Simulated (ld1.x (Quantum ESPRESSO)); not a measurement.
# Scattering properties, TM potential for Sc

* Element: scandium (Sc)
* Generator: ld1.x (Quantum ESPRESSO) 7.5
* Type: norm-conserving Troullier–Martins (Kleinman–Bylander form)
* Functional: PBEsol
* Relativity: fully relativistic
* Frozen core: [Ne]
* Valence charge: 11
* Reference configuration: 3s2 3p6 3d1 4s2 4p0
* Partial waves: 3p (bound): rc 1.45 bohr; 3d (bound): rc 1.35 bohr; 3s (bound): rc 1.50 bohr
* Local potential: the s channel
* Core correction: none

Open shells are filled in proportion to 2j + 1 (rel_dist='average').

Occupied shells without a wave of their own: 4s. They enter only through the test configuration that unscreens the potential.

The phase is arctan(r·u′/u) with u = r·R(r), unwrapped; energies in Ry, scanned from -6 to 5 Ry. A pole is an energy at which the radial function vanishes at the test radius. The pseudo phase is shifted by a multiple of π to meet the all-electron one at the reference energy, and phase errors are pseudo minus all-electron; the curves can meet again beyond the range given. Levels narrower than the energy grid can be missing from the lists of poles.

**Question.** For each channel, where are the poles, and over which energies does the pseudopotential scatter like the atom?

**Answer.**

```json
{"channel": "s", "radius (bohr)": "1.65", "reference energy (Ry)": "-4.03", "poles, all-electron": "-2.81", "poles, pseudo": "-2.84", "unbroken range about the reference energy with phases within 0.05 rad": "below 0.4", "phase error 1 Ry above the reference energy (rad)": "-0.004"}
{"channel": "p1/2", "radius (bohr)": "1.65", "reference energy (Ry)": "-2.49", "poles, all-electron": "-0.99", "poles, pseudo": "-1.04", "unbroken range about the reference energy with phases within 0.05 rad": "below 2.4", "phase error 1 Ry above the reference energy (rad)": "-0.004"}
{"channel": "p3/2", "radius (bohr)": "1.65", "reference energy (Ry)": "-2.45", "poles, all-electron": "-0.93", "poles, pseudo": "-0.97", "unbroken range about the reference energy with phases within 0.05 rad": "below 2.4", "phase error 1 Ry above the reference energy (rad)": "-0.004"}
{"channel": "d3/2", "radius (bohr)": "1.65", "reference energy (Ry)": "-0.24", "poles, all-electron": "1.67", "poles, pseudo": "1.62", "unbroken range about the reference energy with phases within 0.05 rad": "below 4.7", "phase error 1 Ry above the reference energy (rad)": "-0.005"}
{"channel": "d5/2", "radius (bohr)": "1.65", "reference energy (Ry)": "-0.24", "poles, all-electron": "1.68", "poles, pseudo": "1.63", "unbroken range about the reference energy with phases within 0.05 rad": "below 4.7", "phase error 1 Ry above the reference energy (rad)": "-0.005"}
```

Phases in the d3/2 channel:

```csv
E (Ry),all-electron,pseudo
-6.00,1.311,1.310
-5.48,1.297,1.296
-4.96,1.281,1.279
-4.44,1.260,1.258
-3.92,1.235,1.233
-3.40,1.203,1.200
-2.88,1.159,1.156
-2.36,1.095,1.092
-1.84,0.993,0.989
-1.32,0.804,0.800
-0.80,0.380,0.377
-0.28,-0.455,-0.455
0.24,-1.085,-1.087
0.76,-1.361,-1.365
1.28,-1.501,-1.508
1.80,-1.589,-1.599
2.32,-1.655,-1.667
2.84,-1.710,-1.726
3.36,-1.762,-1.783
3.88,-1.817,-1.845
4.40,-1.879,-1.920
4.92,-1.959,-2.018
```

Run time: the run behind this took 3 s of wall time on one thread (processor not recorded).
